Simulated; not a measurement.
Initial-state core-level shifts of neutral polonium when its valence configuration changes from [Hg] 6p4. Method: scalar-relativistic Kohn-Sham, LDA (Slater exchange, Perdew-Wang correlation), spin-unpolarised, spherical densities, finite nucleus; Fermi nuclear charge, rms radius 5.5628 fm; computed with a radial shooting solver on a logarithmic mesh with Libxc functionals. Shifts are changes of the shell-averaged eigenvalues in eV (positive: less bound); the change of the density at the nucleus, which sets a Mossbauer isomer shift, is in e/bohr^3, on a base of 3.473e+06.

| valence | 2p | 3s | 4p | 5p | density at nucleus |
|---|---|---|---|---|---|
| [Xe] 4f13 5d10 6s2 6p5 | -23.502 | -25.973 | -21.432 | -8.999 | +360.3 |
| [Xe] 4f14 5d10 6s1 6p5 | -1.711 | -1.729 | -1.730 | -1.675 | -378.8 |
| [Xe] 4f14 5d9 6s2 6p5 | -6.679 | -6.538 | -6.383 | -5.443 | +103.2 |
| [Xe] 4f14 5d9.5 6s2 6p4.5 | -3.324 | -3.257 | -3.183 | -2.727 | +51.3 |
| [Xe] 4f14 5d10 6s1.5 6p4.5 | -0.865 | -0.874 | -0.874 | -0.847 | -186.3 |
| [Xe] 4f13.5 5d10 6s2 6p4.5 | -11.642 | -12.869 | -10.652 | -4.485 | +178.4 |

Timing: 7 timed runs behind this took 0.19 to 0.2 s of wall time each (median 0.19 s), on one thread of Arm Neoverse N1. The hosts were shared with other jobs.
